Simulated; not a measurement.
Results of a calculation; reference values are marked as such.
Cf+, configuration [Rn] 5f9 6d1 7s1 (not the ground configuration).

Code: a radial shooting solver on a logarithmic mesh with Libxc functionals. Model: Dirac Kohn-Sham, PBEsol, spin-unpolarised, spherical densities, point nucleus; open shells fill j = l - 1/2 first.

Energy parts (hartree):
total: -33101.0343
kinetic: 42280.3923
electron-nucleus: -87042.2018
Hartree: 12192.2808
exchange-correlation: -531.5057

Orbitals (lengths in bohr, moments of r in powers of bohr; r(max) is where P^2 peaks):
orbital  occ.  eigenvalue (hartree)    r(max)       <r^4>  small-component weight
1s1/2       2             -4976.670  0.007184   1.381e-07                1.48e-01
2s1/2       2             -952.7119   0.04390  0.00001813                3.54e-02
2p1/2       2             -920.0812   0.03074  0.00001018                3.56e-02
2p3/2       4             -726.3907   0.04050  0.00002158                2.92e-02
3s1/2       2             -245.5134    0.1244   0.0006445                1.23e-02
3p1/2       2             -230.7637    0.1148   0.0005408                1.22e-02
3p3/2       4             -185.3912    0.1340   0.0009331                1.03e-02
3d3/2       4             -162.7952    0.1025   0.0005804                1.02e-02
3d5/2       6             -153.9567    0.1075   0.0006753                9.79e-03
4s1/2       2             -65.06235    0.2761     0.01268                4.56e-03
4p1/2       2             -58.31378    0.2716     0.01272                4.46e-03
4p3/2       4             -46.10683    0.3082     0.02068                3.73e-03
4d3/2       4             -35.60701    0.2949     0.02089                3.52e-03
4d5/2       6             -33.41994    0.3051     0.02377                3.35e-03
4f5/2       6             -19.58305    0.2556     0.02276                3.01e-03
4f7/2       8             -18.98359    0.2599     0.02420                2.94e-03
5s1/2       2             -15.12882    0.5641      0.2108                1.56e-03
5p1/2       2             -12.38889    0.5769      0.2461                1.46e-03
5p3/2       4              -9.27777    0.6504      0.4052                1.19e-03
5d3/2       4              -5.30745    0.6913      0.6358                9.77e-04
5d5/2       6              -4.84491    0.7145      0.7361                9.18e-04
5f5/2       6              -0.55915    0.8590       5.412                4.80e-04
5f7/2       3              -0.49648    0.8766       6.455                4.55e-04
6s1/2       2              -2.42651     1.183       5.042                3.83e-04
6p1/2       2              -1.61164     1.283       8.150                3.06e-04
6p3/2       4              -1.11433     1.492       16.30                2.17e-04
6d3/2       1              -0.29725     2.073       133.9                8.22e-05
6d5/2       0              -0.27026     2.202       172.7                7.13e-05
7s1/2       1              -0.37180     3.015       263.9                5.09e-05

The highest occupied level is 6d3/2 at -8.088 eV. Summed over all electrons, <r^2> = 72.50 bohr^2, which gives a Langevin (diamagnetic) susceptibility term of -57.4 x 10^-6 cm^3/mol. The density falls to 0.001 e/bohr^3 at r = 4.55 bohr.

Time and hardware: the run behind this needed 0.2 s on one thread (processor not recorded).
